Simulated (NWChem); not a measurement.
Molecule: C$_{4}$H$_{6}$O; SMILES CC1=CCO1

```xyz
11

C      0.0298     1.8815     0.0000
C     -0.1119     0.4127     0.0000
C     -1.0618    -0.5407     0.0000
C      0.0694    -1.5287     0.0000
O      0.9939    -0.4086     0.0000
H      0.5909     2.2147     0.8876
H      0.5909     2.2147    -0.8876
H     -0.9565     2.3632     0.0000
H     -2.1469    -0.5836     0.0000
H      0.2086    -2.1448     0.9033
H      0.2086    -2.1448    -0.9033
```
Atoms are numbered in this order, from 1.

Program: NWChem. All runs use the structure optimised with PBE0/def2-SVP.

Task: Order these runs by computing time, cheapest first, and give rough ratios: PBE0/STO-3G; PBE0/pcseg-1; PBE0/aug-pcseg-1.

Result: PBE0/STO-3G (1), PBE0/pcseg-1 (3), PBE0/aug-pcseg-1 (10). Ratios are rough, from one shared machine; the cheapest took roughly 3 core-seconds. What differs between the cheapest and the dearest: highest occupied level (eV) -3.66 → -6.37; orbital gap (eV) 7.61 → 6.36; dipole (D) 0.59 → 1.10.
